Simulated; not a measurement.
Es LXXXIV, configuration [Ne] 3s2 3p4 (the NIST ground configuration).

All-electron calculation, Dirac Kohn-Sham, PBE, spin-unpolarised, spherical densities, point nucleus; open shells fill j = l - 1/2 first. Program: a radial shooting solver on a logarithmic mesh with Libxc functionals.

Energy parts (hartree):
part                       energy
total                 -24659.7871
kinetic                33957.8972
electron-nucleus      -60303.9456
Hartree                 1943.0715
exchange-correlation    -256.8102

Orbitals (lengths in bohr, moments of r in powers of bohr; r(90%) holds 90 % of the orbital's charge):
orbital  occ.  eigenvalue (hartree)  r(90%)       <r^4>
1s1/2       2             -5403.099  0.0227   1.300e-07
2s1/2       2             -1266.979  0.0792  0.00001628
2p1/2       2             -1236.837  0.0681   9.063e-06
2p3/2       4             -1028.822  0.0825  0.00001921
3s1/2       2             -503.2901   0.182   0.0004663
3p1/2       2             -492.2320   0.174   0.0003777
3p3/2       2             -435.7879   0.196   0.0006171

The highest occupied level is 3p3/2 at -11858.4 eV. Summed over all electrons, <r^2> = 0.1297 bohr^2, which gives a Langevin (diamagnetic) susceptibility term of -0.103 x 10^-6 cm^3/mol. The density falls to 0.001 e/bohr^3 at r = 0.41 bohr.

Cost: the run behind this took 0.06 s of wall time on one thread (processor not recorded).
